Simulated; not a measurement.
Reactions of CH$_{8}$O$_{2}$Si$_{2}$, SMILES `C[SiH](O)[SiH2]O`.

Calculated with an electronic-structure code (gas phase, PBE0-D4/def2-TZVP geometries, no zero-point term in ΔE). CCSD(T)/CBS adds triple-zeta CCSD(T) − MP2 to the extrapolated MP2 energy (def2 sets, frozen cores). For As outer-core shells are correlated without core-valence functions, which leaves a few kJ/mol of doubt a bond. Scalar relativity is left out up to krypton. One conformer a species, not always the lowest.

**Question.** Order these by ΔE at CCSD(T)/CBS, lowest first. (Estimate.)
A. `C[SiH](O)[SiH2]O` + `N[SiH]([SiH3])Cl` → `C[SiH](N)O` + `O[SiH2][SiH]([SiH3])Cl`
B. `C[SiH](O)[SiH2]O` + `C=[CH][AlH][Cl]` → `O[SiH2][AlH][Cl]` + `C=C[SiH](C)O`
C. `C[SiH](O)[SiH2]O` + `CNC(N)=S` → `CN[SiH](C)O` + `NC(=S)[SiH2]O`
D. `C[SiH](O)[SiH2]O` + `N[AsH]O` → `CN[AsH]O` + `O[SiH2][SiH2]O`

**Answer.** C (-85.4 kJ/mol), A (-19.9 kJ/mol), B (-0.3 kJ/mol), D (+80.7 kJ/mol).

Largest T1 diagnostic: 0.017, for `NC(=S)[SiH2]O`.

Wall times of runs on species here: PBE0-D4/def2-TZVP vibrational analysis (8 runs), 77 s to 5.1 min each. They ran on 2 to 4 threads of Arm Neoverse V1 (where recorded). Some shared hosts; development build.
